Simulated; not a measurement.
```yaml
crystal:
  periodic: [false, false, false]
  atoms:
    - {symbol: C, position_ang: [-0.648143, -0.525306, -0.362742]}
    - {symbol: C, position_ang: [0.084572, 0.069517, -0.235741]}
    - {symbol: C, position_ang: [0.457773, 0.349915, 0.589796]}
    - {symbol: O, position_ang: [0.210335, 0.139134, 1.449202]}
    - {symbol: Al, position_ang: [0.902431, 0.974088, -0.441003]}
    - {symbol: H, position_ang: [-0.999015, -0.813400, 0.198383]}
    - {symbol: H, position_ang: [-0.334446, -1.031749, -0.793281]}
    - {symbol: H, position_ang: [-1.032342, -0.271032, -0.752553]}
    - {symbol: H, position_ang: [-0.254435, -0.235952, 1.269482]}
    - {symbol: H, position_ang: [1.775567, 1.614993, -0.878274]}
basis:
  gaussian: {orbitals: STO-3G}
total_charge: -1
magnetization: {spin_polarized: true, initial_magnetization: 1}
hamiltonian: {xc: {name: rPW86-PBE}, dispersion: d3bjatm, pseudopotentials: {relativity: scalar}}
```

```sh
$ dft run in.yaml --threads 2 --pin off --events-out ev --progress --plain --max-ram 4352MiB
```

Shortened log:

```
Functional definition: rPW86-PBE
446 factors; integrals over basis functions are off by at most 5.4e-5 eV
mean field evaluation 1: about -11600.2499 eV, gradient 1.9e1 eV
mean field evaluation 2: about -11600.3179 eV, gradient 2.0e1 eV
mean field evaluation 4: about -11602.2764 eV, gradient 6.0e-1 eV
mean field evaluation 8: about -11602.2096 eV, gradient 2.1e-2 eV
mean field -11602.20956931 eV, -426.3733374121 hartree, gradient 3.4e-5 eV, S^2 0.751214; 0 other end points of the search recorded, 0 dependent functions left out
reference -11602.20962906 eV, -426.3733396078 hartree; 23, 22 occupied and 11, 12 virtual orbitals, 446 factors
Total energy: -11602.43158051 eV, -426.3814961733 hartree
Relativity: scalar
```

In this input the geometry is squeezed to about two thirds of its size. The calculation finished and met its thresholds. The result belongs to that input, not to the molecule as meant.
